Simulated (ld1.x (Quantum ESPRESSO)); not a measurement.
Plane-wave convergence, PAW potential for H (Z = 1)

* Element: hydrogen
* Generator: ld1.x (Quantum ESPRESSO) 7.5
* Type: PAW
* Functional: PBE
* Relativity: non-relativistic
* Frozen core: none
* Valence charge: 1
* Reference configuration: 1s1
* Partial waves: 1s (bound): rcut 0.60, rcutus 0.75 bohr; 1s channel at 0.25 Ry: rcut 0.60, rcutus 0.75 bohr; 2p channel at 0.3 Ry: rcut 0.65, rcutus 0.75 bohr; 2p channel at 1.9 Ry: rcut 0.65, rcutus 0.75 bohr
* Local potential: all-electron potential smoothed inside 0.65 bohr (lloc = -1)
* Core correction: none
* Augmentation charge: BESSEL, radius 0.50 bohr

The pseudo-atom Hamiltonian at the reference potential is diagonalised in spherical Bessel functions j_l(qr) that vanish at 20 bohr, with q² up to the cutoff. All-electron valence levels (Ry): 1s -0.4772.

Problem. How do the lowest levels (Ry) of each channel move with the cutoff, and are there ghosts?

Solution.

| cutoff (Ry) | s #1 | p #1 | p #2 | d #1 | d #2 | f #1 | Σ f·Δε (mRy) |
| --- | --- | --- | --- | --- | --- | --- | --- |
| 8 | -0.4184 | 0.0294 | 0.1001 | 0.0773 | 0.1847 | 0.1194 | 58.8 |
| 10 | -0.4316 | 0.0294 | 0.1001 | 0.0773 | 0.1847 | 0.1194 | 45.6 |
| 15 | -0.4500 | 0.0294 | 0.1000 | 0.0773 | 0.1847 | 0.1194 | 27.2 |
| 18 | -0.4589 | 0.0294 | 0.1000 | 0.0773 | 0.1847 | 0.1194 | 18.2 |
| 25 | -0.4667 | 0.0294 | 0.1000 | 0.0773 | 0.1847 | 0.1194 | 10.5 |
| 30 | -0.4704 | 0.0294 | 0.1000 | 0.0773 | 0.1847 | 0.1194 | 6.8 |
| 35 | -0.4729 | 0.0294 | 0.1000 | 0.0773 | 0.1847 | 0.1194 | 4.3 |
| 45 | -0.4753 | 0.0294 | 0.1000 | 0.0773 | 0.1847 | 0.1194 | 1.9 |
| 50 | -0.4761 | 0.0294 | 0.1000 | 0.0773 | 0.1847 | 0.1194 | 1.1 |
| 60 | -0.4767 | 0.0294 | 0.1000 | 0.0773 | 0.1847 | 0.1194 | 0.5 |
| 70 | -0.4770 | 0.0294 | 0.1000 | 0.0773 | 0.1847 | 0.1194 | 0.2 |
| 400 | -0.4772 | 0.0294 | 0.1000 | 0.0773 | 0.1847 | 0.1194 | 0.0 |

Result: no extra level below or beside the all-electron valence levels (s, p, d, f tested); 10 mRy is reached at 30 Ry and 1 mRy at 55 Ry.

The calculation behind this needed 0.57 s of wall time on one thread (processor not recorded).
